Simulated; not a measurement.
`O[Si](F)([SiH3])[SiH3]` + H₂ → `O[SiH]([SiH3])[SiH3]` + H–F at 400 K and 1 bar (hydrogenolysis of the Si–F bond).

Program: an electronic-structure code. Geometries: PBE0-D4/def2-TZVP. ΔE: electronic, gas phase. CCSD(T)/CBS adds triple-zeta CCSD(T) − MP2 to the extrapolated MP2 energy (def2 sets, frozen cores). This one scheme is used for every species. Each species was taken in one conformer, which may not be the lowest.

```tsv
species	CCSD(T)/CBS energy (Eh)	H − E (kJ/mol)	S (J/(mol·K))
`O[Si](F)([SiH3])[SiH3]`	-1046.51512	221.0	451.7
H₂	-1.17544	38.0	139.0
`O[SiH]([SiH3])[SiH3]`	-947.24817	231.2	428.7
H–F	-100.39570	36.5	182.2
```

H − E and S are ideal-gas, rigid-rotor, harmonic terms from PBE0-D4/def2-TZVP, for one conformer and one mirror image of each species. For small species the MP2-based limit differs from directly extrapolated CCSD(T) by up to some mEh (0.8 for H₂); such offsets cancel only in part. 1 Eh = 2625.50 kJ/mol, R = 8.31446 J/(mol·K).

Task: By hand: ΔE, ΔH, ΔS and ΔG.

Result: ΔE = (-947.24817) + (-100.39570) − (-1046.51512) − (-1.17544) = 0.04669 Eh = 122.6 kJ/mol. Δ(H − E) = 231.2 + 36.5 − 221.0 − 38.0 = 8.7, so ΔH = 131.3 kJ/mol. ΔS = 428.7 + 182.2 − 451.7 − 139.0 = 20.2 J/(mol·K). ΔG = 131.3 − 400 × (20.2)/1000 = 123.2 kJ/mol.

Task: By hand: the equilibrium constant, and the temperature at which ΔG would vanish if ΔH and ΔS stayed fixed.

Result: log₁₀ K = −ΔG/(RT ln 10) = -16.1. ΔG = 0 at ΔH/ΔS = 6500 K, far beyond where these terms or the molecules hold.

ΔH outweighs TΔS. A doubt of 5 kJ/mol in ΔE shifts log₁₀ K by 0.7 here. Other conformers and mirror images would add mixing entropy, several J/(mol·K) or more a flexible species. These are equilibria of isolated gas molecules and say nothing of rates. Largest T1 diagnostic: 0.013 (customary marks: 0.02 for closed shells, 0.045 for open ones).

Wall times of runs on species here (2 to 12 atoms): PBE0-D4/def2-TZVP relaxation (4 runs), 0.15 to 40 s each; PBE0-D4/def2-TZVP vibrational analysis (4 runs), 0.15 s to 2.3 min each. They ran on 2 to 4 threads of Arm Neoverse V2 or Intel Xeon Platinum 8581C (where recorded). Some hosts were shared, so the times are rough. The program was a development build.
